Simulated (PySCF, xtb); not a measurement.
Al(Me)(OH)2(PH3) (CH8AlO2P), SMILES P.[CH3][Al]([OH])[OH] (of its parts, which are bonded in the computed structure), neutral, multiplicity 1. The values are those of a single conformer.

Harmonic wavenumbers (cm⁻¹) from GFN2-xTB (xtb) at its own minimum, in rising order: 51, 60, 84, 128, 150, 172, 206, 218, 241, 263, 296, 368, 407, 444, 566, 583, 616, 781, 901, 1079, 1115, 1128, 1332, 1481, 1488, 2304, 2376, 2397, 2962, 2968, 2982, 3791, 3813.

Q: What does PBE-D3(BJ)/def2-SVP (PySCF) give at its own minimum? (The exact figures need the calculation; the answer reports its results.)

A: 73, 85, 103, 140, 165, 181, 212, 239, 251, 313, 328, 370, 550, 581, 623, 636, 664, 785, 855, 964, 1069, 1077, 1164, 1381, 1384, 2337, 2396, 2412, 2960, 3053, 3059, 3790, 3816. Paired by order, the mean absolute difference is 46 cm⁻¹ and the zero-point energies are 54.0 and 54.3 kcal/mol.
